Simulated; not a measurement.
The gradient vanishes at this geometry of Ge3H4 (point group C2v).

```xyz
7

Ge     1.1893    -0.0948     0.0261
Ge    -1.1909    -0.0767     0.0045
Ge     0.0197     2.1326    -0.3810
H      1.9189    -0.2803     1.3628
H      1.9383    -0.7298    -1.1526
H     -1.9473    -0.2508     1.3278
H     -1.9280    -0.7004    -1.1876
```
Charge 0, spin multiplicity 1.

Is this stationary point a minimum or a saddle point for PBE0/def2-TZVP, restricted? Give the evidence from the Hessian.

Minimum. Vibrational wavenumbers (cm⁻¹): 103, 168, 189, 225, 300, 321 (the lowest ones). Another start of this set ends 9.04 kcal/mol lower at this level (bonds 3 Ge–Ge, 6 Ge–H; C1).
